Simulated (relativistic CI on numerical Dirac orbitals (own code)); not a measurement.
**Line list: Forbidden lines, Cm94+**

These numbers are calculated, not measured: Dirac-Coulomb-Breit CI, orbitals from a KLI potential per configuration, a model potential for QED, unscaled Slater integrals (own radial code, finite nucleus).

Configuration list: 1s2, 1s 2s, 1s 2p, 1s 3s, 1s 3p, 1s 3d, 1s 4s, 1s 4p, 1s 4d, 1s 4f, 1s 5s, 1s 5p, 1s 5d, 1s 5f, 1s 5g, 1s 6s, 1s 6p, 1s 6d, 2s2. Levels of other configurations are missing.

| λ vac (nm) | Lower | Upper | Type | A (s⁻¹) | E lower (eV) | E upper (eV) |
| --- | --- | --- | --- | --- | --- | --- |
| 0.00887 | 1s2 1S_0 [1] | 1s 6d 1D_2 [59] | E2 | 6.53e+13 | 0 | 139836 |
| 0.00887 | 1s2 1S_0 [1] | 1s 6d 3D_2 [55] | E2 | 5.56e+13 | 0 | 139785 |
| 0.00887 | 1s2 1S_0 [1] | 1s 6p 3P°_2 [54] | M2 | 1.44e+13 | 0 | 139784 |
| 0.00888 | 1s2 1S_0 [1] | 1s 6s 3S_1 [50] | M1 | 1.10e+13 | 0 | 139586 |
| 0.00896 | 1s2 1S_0 [1] | 1s 5d 1D_2 [43] | E2 | 1.07e+14 | 0 | 138305 |
| 0.00897 | 1s2 1S_0 [1] | 1s 5d 3D_2 [37] | E2 | 9.20e+13 | 0 | 138216 |
| 0.00897 | 1s2 1S_0 [1] | 1s 5p 3P°_2 [36] | M2 | 2.47e+13 | 0 | 138214 |
| 0.00899 | 1s2 1S_0 [1] | 1s 5s 3S_1 [32] | M1 | 1.89e+13 | 0 | 137870 |
| 0.00915 | 1s2 1S_0 [1] | 1s 4d 1D_2 [29] | E2 | 1.87e+14 | 0 | 135494 |
| 0.00916 | 1s2 1S_0 [1] | 1s 4d 3D_2 [23] | E2 | 1.63e+14 | 0 | 135321 |
| 0.00916 | 1s2 1S_0 [1] | 1s 4p 3P°_2 [22] | M2 | 4.75e+13 | 0 | 135317 |
| 0.00921 | 1s2 1S_0 [1] | 1s 4s 3S_1 [18] | M1 | 3.61e+13 | 0 | 134634 |
| 0.00958 | 1s2 1S_0 [1] | 1s 3d 1D_2 [17] | E2 | 3.22e+14 | 0 | 129478 |
| 0.00961 | 1s2 1S_0 [1] | 1s 3d 3D_2 [13] | E2 | 2.88e+14 | 0 | 129073 |
| 0.00961 | 1s2 1S_0 [1] | 1s 3p 3P°_2 [12] | M2 | 1.07e+14 | 0 | 129065 |
| 0.00973 | 1s2 1S_0 [1] | 1s 3s 3S_1 [8] | M1 | 7.95e+13 | 0 | 127419 |
| 0.01111 | 1s2 1S_0 [1] | 1s 2p 3P°_2 [6] | M2 | 2.97e+14 | 0 | 111593 |
| 0.01169 | 1s2 1S_0 [1] | 1s 2s 3S_1 [2] | M1 | 1.95e+14 | 0 | 106050 |
| 0.03862 | 1s 2p 3P°_1 [3] | 1s 5f 3F°_3 [41] | E2 | 2.29e+13 | 106197 | 138303 |
| 0.03878 | 1s 2p 3P°_0 [4] | 1s 5f 3F°_2 [42] | E2 | 1.35e+13 | 106332 | 138304 |
| 0.04232 | 1s 2p 3P°_1 [3] | 1s 4f 3F°_3 [26] | E2 | 3.25e+13 | 106197 | 135491 |
| 0.04635 | 1s 2p 3P°_2 [6] | 1s 5f 3F°_4 [45] | E2 | 2.74e+13 | 111593 | 138345 |
| 0.04646 | 1s 2p 1P°_1 [7] | 1s 5f 1F°_3 [47] | E2 | 2.33e+13 | 111660 | 138345 |
| 0.05171 | 1s 2p 3P°_2 [6] | 1s 4f 3F°_4 [30] | E2 | 4.05e+13 | 111593 | 135571 |
| 0.05185 | 1s 2p 1P°_1 [7] | 1s 4f 1F°_3 [31] | E2 | 3.47e+13 | 111660 | 135572 |
| 0.13372 | 1s 3d 3D_2 [13] | 1s 5g 3G_4 [44] | E2 | 7.60e+12 | 129073 | 138345 |
| 0.13936 | 1s 3d 3D_3 [16] | 1s 5g 3G_5 [48] | E2 | 8.13e+12 | 129472 | 138369 |
| 0.13944 | 1s 3d 1D_2 [17] | 1s 5g 1G_4 [49] | E2 | 7.53e+12 | 129478 | 138369 |

Terms are leading LS components. Brackets give the number of a level in order of energy, since labels repeat. The list gives strong lines, with weight on those to low levels, among the lowest 59 of 60 levels, so that lines to higher ones, which can be the strongest, are missing. Levels whose partners in the same complex of configurations lie outside the list can be far off, and so can their lines. Rates are taken at the computed energies, electric ones in the length gauge.

At this charge energies of transitions that change n are usually good to better than 1 %, and those within a shell (Δn = 0) to a few per cent.

LS names give the leading component of a level, which can be under half, so a name can repeat, a term be missing and a line seem to break the LS rules.

A run of the calculation behind this took 1.4 s (wall time) on one thread (processor not recorded).
